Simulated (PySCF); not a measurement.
[Co(NCS)4]2-: job file, command and log (PySCF 2.14; CASSCF of the metal shell, NEVPT2 and spin-orbit coupling).

```
{"job": {"kind": "lf", "basis": {"metal": "x2c-TZVPall", "ligand": "x2c-SVPall"}, "nevpt": true, "solvent": "water"}, "charge": -2, "metal": "Co", "open_shell": "d7"}
Co     0.000000     0.000000     0.000000
N      1.136486     1.133281     1.134046
C      1.812038     1.812972     1.823003
S      2.739497     2.745957     2.768475
N      1.133480    -1.133221    -1.137520
C      1.813656    -1.811990    -1.822674
S      2.747989    -2.742448    -2.763535
N     -1.137218    -1.134939     1.132757
C     -1.837944    -1.793869     1.816675
S     -2.800086    -2.699638     2.754147
N     -1.135465     1.130242    -1.137485
C     -1.815282     1.828101    -1.803519
S     -2.748849     2.783550    -2.719553
```

```bash
OMP_NUM_THREADS=1 python lf_run.py task.json out
```

```
basis functions 232, electrons 145, active (7e, 5o)
stage 1: DIIS on the effective Fock matrix, level shift 0.30
cycle   1  E = -3349.3456590373  dE = -3.349e+03  max|g| = 3.269e+00
cycle   2  E = -3353.1963351688  dE = -3.851e+00  max|g| = 2.216e+00
cycle   3  E = -3353.8704639512  dE = -6.741e-01  max|g| = 2.201e+00
cycle   4  E = -3354.5211527798  dE = -6.507e-01  max|g| = 4.733e-01
cycle   5  E = -3355.1112310350  dE = -5.901e-01  max|g| = 1.347e-01
cycle   6  E = -3355.1509836514  dE = -3.975e-02  max|g| = 1.554e-01
cycle   7  E = -3355.1884589253  dE = -3.748e-02  max|g| = 1.019e-01
cycle   8  E = -3355.2106997168  dE = -2.224e-02  max|g| = 8.263e-02
cycle   9  E = -3355.0391897834  dE =  1.715e-01  max|g| = 2.276e-01
cycle  10  E = -3354.8053208212  dE =  2.339e-01  max|g| = 3.678e-01
cycle  11  E = -3354.7451184173  dE =  6.020e-02  max|g| = 4.176e-01
cycle  12  E = -3354.6921337148  dE =  5.298e-02  max|g| = 4.489e-01
cycle  13  E = -3354.4968984430  dE =  1.952e-01  max|g| = 5.105e-01
cycle  14  E = -3354.0725441076  dE =  4.244e-01  max|g| = 6.205e-01
cycle  15  E = -3353.6940950427  dE =  3.784e-01  max|g| = 6.495e-01
stage 2: quasi-Newton rotations from the point of smallest gradient
cycle  17  E = -3355.2489720816  dE = -3.827e-02  max|g| = 3.322e-02
cycle  18  E = -3355.2501849648  dE = -1.213e-03  max|g| = 1.319e-02
cycle  19  E = -3355.2502971379  dE = -1.122e-04  max|g| = 5.168e-03
cycle  20  E = -3355.2503304534  dE = -3.332e-05  max|g| = 4.986e-04
cycle  21  E = -3355.2503312818  dE = -8.284e-07  max|g| = 2.249e-04
cycle  22  E = -3355.2503314166  dE = -1.348e-07  max|g| = 9.725e-05
cycle  23  E = -3355.2503314337  dE = -1.707e-08  max|g| = 2.454e-05
cycle  24  E = -3355.2503314365  dE = -2.839e-09  max|g| = 4.670e-06
converged average energy = -3355.2503314365

 mult deg   label        CASSCF/cm-1   NEVPT2/cm-1
   4   1   4A2                 0.0           0.0
   4   1   4T2              4142.9        5076.7
   4   1   4T2              4146.8        5082.0
   4   1   4T2              4168.2        5107.5
   4   1   4T1              7189.0        8736.4
   4   1   4T1              7220.8        8772.4
   4   1   4T1              7248.9        8806.2
   2   1   2E              20196.0       18757.1
   2   1   2E              20200.7       18762.1
   2   1   2T1             20409.5       19027.3
   2   1   2T1             20416.0       19036.1
   2   1   2T1             20423.1       19043.8
   4   1   4T1             22583.8       20607.9
   4   1   4T1             22602.0       20630.0
   4   1   4T1             22614.5       20639.8
   2   1   2A1             21556.3       21089.3
   2   1   2T2             22962.1       22448.2
   2   1   2T2             22968.3       22460.2
   2   1   2T2             22980.2       22478.4
   2   1   2T1             26671.6       24888.7
   2   1   2T1             26680.3       24899.6
   2   1   2T1             26694.5       24914.4
   2   1   2T2             26804.5       25092.2
   2   1   2T2             26802.9       25095.3
   2   1   2T2             26814.0       25109.7
   2   1   2E              28400.6       26883.5
   2   1   2E              28428.4       26916.9
   2   1   2T1             29720.1       28029.1
   2   1   2T1             29736.4       28029.6
   2   1   2T1             29754.4       28037.1
   2   1   2T1             30565.9       30114.8
   2   1   2T1             30584.3       30133.5
   2   1   2T1             30599.6       30141.4
   2   1   2T2             32029.4       30761.5
   2   1   2T2             32036.9       30770.8
   2   1   2T2             32045.0       30778.7
   2   1   2E              34246.5       34080.1
   2   1   2E              34249.5       34082.7
   2   1   2A2             44844.1       40124.2
   2   1   2T2             45808.6       41120.6
   2   1   2T2             45813.8       41126.4
   2   1   2T2             45820.6       41133.8
   2   1   2T1             46848.1       42639.8
   2   1   2T1             46850.9       42644.3
   2   1   2T1             46852.8       42645.1
   2   1   2E              69290.6       60757.3
   2   1   2E              69317.5       60789.7
   2   1   2T2             70355.9       62284.0
   2   1   2T2             70375.8       62307.8
   2   1   2T2             70385.2       62315.3

spin-orbit levels / cm-1
      0.00  x2  4A2 0.98
      0.30  x2  4A2 0.98
   4906.55  x2  4T2 0.47 4T2 0.45 4T2 0.05
   4920.59  x2  4T2 0.55 4T2 0.21 4T2 0.20
   5026.34  x2  4T2 0.35 4T2 0.35 4T2 0.29
   5254.00  x2  4T2 0.49 4T2 0.43 4T2 0.05
   5272.50  x2  4T2 0.64 4T2 0.20 4T2 0.13
   5368.42  x2  4T2 0.37 4T2 0.32 4T2 0.30
   8239.65  x2  4T1 0.35 4T1 0.33 4T1 0.31
   8654.23  x2  4T1 0.58 4T1 0.29 4T1 0.11
   8681.21  x2  4T1 0.50 4T1 0.36 4T1 0.11
   9237.86  x2  4T1 0.41 4T1 0.35 4T1 0.23
   9320.19  x2  4T1 0.36 4T1 0.36 4T1 0.25
   9332.67  x2  4T1 0.45 4T1 0.38 4T1 0.14
  18643.44  x2  2E 0.70 2T1 0.13 2T1 0.07
  18650.09  x2  2E 0.69 2T1 0.11 2T1 0.10
  18835.69  x2  2T1 0.33 2T1 0.31 2T1 0.30
  19362.75  x2  2T1 0.41 2E 0.22 2T1 0.21
  19366.52  x2  2T1 0.39 2T1 0.27 2E 0.22
  20449.17  x2  4T1 0.59 4T1 0.36 4T1 0.05
  20455.39  x2  4T1 0.47 4T1 0.39 4T1 0.14
  20466.44  x2  4T1 0.51 4T1 0.48
  20758.53  x2  4T1 0.52 4T1 0.29 4T1 0.14
  20772.13  x2  4T1 0.53 4T1 0.35 4T1 0.07
  21055.69  x2  4T1 0.31 4T1 0.29 4T1 0.27
  21339.87  x2  2A1 0.83 4T1 0.04 4T1 0.04
  22333.72  x2  2T2 0.61 2T2 0.35
  22350.92  x2  2T2 0.61 2T2 0.31 2T2 0.07
  22869.58  x2  2T2 0.35 2T2 0.33 2T2 0.31
  24748.69  x2  2T1 0.47 2T1 0.40 2T2 0.05
```

The job took 37 s on one thread of Arm Neoverse V2 (shared host), with 232 basis functions and a peak of 1.1 GiB, launched as `OMP_NUM_THREADS=1 python lf_run.py task.json out`.

NEVPT2 lifts 4T2-like from 4147 to 5082 cm⁻¹; on the d shell alone such lifts tend to overshoot. Gaps between spin states lean to high spin in this active space.
